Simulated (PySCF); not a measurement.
Compound: C3H9ClOSi3.
SMILES with atom numbers: `[CH2:1]=[C:2]1[SiH2:3][O:4][Si@@:5]1([CH3:6])[SiH2:7][Cl:8]`

Structure used (GFN2-xTB), in Å, numbered top down from 1:
```xyz
17
C3H9ClOSi3 angstrom
C     -2.401   -0.477    0.615
C     -1.409    0.069   -0.066
Si    -1.221    1.396   -1.413
O      0.411    1.155   -1.266
Si     0.500   -0.066   -0.110
C      1.149   -1.665   -0.909
Si     1.714    0.793    1.641
Cl     2.293   -0.766    2.804
H     -3.433   -0.202    0.447
H     -2.237   -1.230    1.374
H     -1.650    1.022   -2.752
H     -1.525    2.763   -1.019
H      2.113   -1.493   -1.379
H      1.280   -2.439   -0.160
H      0.470   -2.041   -1.670
H      0.983    1.691    2.545
H      2.955    1.502    1.309
```

Definitions: NICS(0) = −σiso at the ring centroid; NICS(1) = −σiso and NICS(1)zz = −σzz at ±1 Å along the ring normal z. Level: GIAO PBE0/pcSseg-1 (PySCF, non-relativistic, gas phase) on the GFN2-xTB geometry, one conformer.

Ring bond lengths (Å), with Mayer bond orders in brackets: C2–Si3 1.900 (0.90), Si3–O4 1.656 (0.96), O4–Si5 1.684 (0.90), Si5–C2 1.914 (0.83).

Question: What do the NICS probes read (ppm)?

Answer: 
```tsv
ring	type	NICS(0)	NICS(1), two faces	NICS(1)zz, two faces	rms pucker (Å)	centre to ring atoms, mean (Å)
C2–Si3–O4–Si5	4-membered ring with O and 2 Si; formal bonds all single	-0.8	-0.9 / -1.4	1.2 / 0.6	0.01	1.26
```

Question: What can be read from them?

Answer: 
- C2–Si3–O4–Si5: mean NICS(1)zz 0.9 ppm, near zero. Si3, Si5 have four or more neighbours, so the value isn't read as a sign of a π ring current.

Question: What is the mean of the two in-plane components of NICS at the second NICS(1) probe listed for ring C2–Si3–O4–Si5, 1 Å off the ring?

Answer: The isotropic value is a third of the trace: (3 × -1.4 − (0.6))/2 = -2.4 ppm.

Question: How shielded are the nuclei of the rings and their hydrogens (means over atoms taken as equivalent)?

Answer: 
```csv
atoms,environment,σ isotropic (ppm)
C2,fully substituted alkene carbon,12.6
Si3,oxygen-bound silicon,353.4
O4,siloxane oxygen,278.2
Si5,oxygen-bound silicon,319.6
H11,Si–H hydrogen,26.02
H12,Si–H hydrogen,26.10
```

The PBE0/pcSseg-1 NMR shielding run behind this (17 atoms in its input) needed 87 s of wall time on one thread of Intel Xeon at 2.7 GHz, with a peak memory of 0.95 GiB. The host was shared with other jobs, which can slow a run.
